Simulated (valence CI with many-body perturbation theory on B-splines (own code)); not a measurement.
Es49+ in brief

Level of theory: configuration interaction combined with many-body perturbation theory (CI+MBPT): four valence electrons over a frozen Dirac-Fock core [Kr] 4d10, radial functions for each j: 7 s, 7 p, 7 d, 7 f, 4 g, 2 h, with the one-electron correlation potential Σ1, the two-electron term Σ2, the three-electron term Σ3, Breit, model QED; selected CI, second order for the rest, scaled by the run's own slope (own B-spline code, finite nucleus).

No measured spectrum was set against this ion. As an estimate, large intervals hold to a few tenths of a per cent, small ones and those within an open d or f shell to about a per cent. The list stops below the first excitations out of the core.

Levels are named by their leading jj configuration (3d3/2^4 stands for four electrons in 3d with j = 3/2), which in mixed levels can hold well under half, so a name can repeat and another be missing.

Rates and lifetimes use the calculated energies. Strong lines usually hold to 10 to 20 %, long lifetimes can be off by a factor of two.

What is the ground level?

(4f5/2^4) J=4, composition 40 % 4f4 5I + 39 % 4f4 3H + 9 % 4f4 1G, g = 0.768.

How well does LS coupling describe the low levels?

Among the lowest 20 levels the leading LS term, summed over configurations, holds 39 % on average. For single configurations the figures are 39 % in LS and 91 % in jj coupling. Terms mix most in the J = 4 level at 307560 cm⁻¹, where the leading one holds 24 %.

Name the longest-lived excited levels whose lifetime is computed, and their main decay.

(4f5/2^4) J=2 at 49910 cm⁻¹ lives 27.1 s, mostly by E2 to (4f5/2^4) J=4; (4f5/2^3 4f7/2) J=8 at 202200 cm⁻¹ lives 629 ms, mostly by M1 to (4f5/2^3 4f7/2) J=7; (4f5/2^4) J=0 at 155230 cm⁻¹ lives 142 ms, mostly by E2 to (4f5/2^4) J=2.

What is the ionisation energy?

2630.7 eV; NIST lists 2580 ± 120 eV (theoretical).

The calculation behind this took 2.5 min on one thread of Intel Xeon at 2.3 GHz. The host was shared, so the time is rough.
